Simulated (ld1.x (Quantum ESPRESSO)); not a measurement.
# Plane-wave convergence, TM potential for mendelevium (Md)

```json
{
  "Element": "mendelevium (Md)",
  "Generator": "ld1.x (Quantum ESPRESSO) 7.5",
  "Type": "norm-conserving Troullier–Martins (Kleinman–Bylander form)",
  "Functional": "PBE",
  "Relativity": "scalar-relativistic",
  "Frozen core": "[Xe] 4f14 5d10 6s2",
  "Valence charge": "21",
  "Reference configuration": "5f13 6p6 6d0 7s1.5 7p0 (charge +0.5)",
  "Partial waves": "7s (bound): rc 3.10 bohr; 6p (bound): rc 2.10 bohr; 6d (bound, empty): rc 3.40 bohr; 5f (bound): rc 1.30 bohr",
  "Local potential": "all-electron potential smoothed inside 3.00 bohr (lloc = -1)",
  "Core correction": "Bessel-smoothed model core inside 0.80 bohr"
}
```

The pseudo-atom Hamiltonian at the reference potential is diagonalised in spherical Bessel functions j_l(qr) that vanish at 20 bohr, with q² up to the cutoff. All-electron valence levels (Ry): 7s -0.4983, 6p -2.1004, 7p -0.2100, 6d -0.2243, 5f -0.6390.

Problem. How do the lowest levels (Ry) of each channel move with the cutoff, and are there ghosts?

Solution.

```csv
cutoff (Ry),s #1,s #2,p #1,p #2,d #1,d #2,f #1,f #2,Σ f·Δε (mRy)
8,-0.4966,-0.0995,-2.0224,-0.2014,-0.2105,-0.0234,0.0215,0.1214,9056.5
18,-0.4982,-0.1007,-2.0880,-0.2063,-0.2243,-0.0257,0.0215,0.1213,8660.1
35,-0.4983,-0.1007,-2.0999,-0.2067,-0.2243,-0.0257,0.0215,0.1212,8588.3
55,-0.4983,-0.1007,-2.1004,-0.2067,-0.2243,-0.0257,0.0214,0.1207,8584.6
80,-0.4983,-0.1007,-2.1004,-0.2067,-0.2243,-0.0257,-0.0496,0.0237,7661.9
120,-0.4983,-0.1007,-2.1004,-0.2067,-0.2243,-0.0257,-0.5977,0.0218,535.9
200,-0.4983,-0.1007,-2.1004,-0.2067,-0.2243,-0.0257,-0.6388,0.0218,1.8
350,-0.4983,-0.1007,-2.1004,-0.2067,-0.2243,-0.0257,-0.6390,0.0218,0.0
400,-0.4983,-0.1007,-2.1004,-0.2067,-0.2243,-0.0257,-0.6390,0.0218,0.0
```

Result: no extra level below or beside the all-electron valence levels (s, p, d, f tested); 10 mRy is reached at 180 Ry and 1 mRy at 260 Ry.

The calculation behind this took 2.5 s of wall time on one thread (processor not recorded).
